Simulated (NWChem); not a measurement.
```tsv
	SMILES	formula	geometry optimised at
A	C#CB(O)O	C2H3BO2	PBE0/def2-SVP
B	N1=CN=CB1C	C3H5BN2	PBE0/def2-SVP
C	FC(F)=C[SiH3]	C2H4F2Si	PBE-D3(BJ)/def2-SVP
D	C1CO[SiH2]O1	C2H6O2Si	PBE0/def2-SVP
```

Rank by dipole moment, lowest first, as NWChem gives it at B3LYP/6-31G*. Flexible species stand in one conformer each, which need not be the lowest.

C (0.69 D), D (1.00 D), B (1.76 D), A (2.75 D)
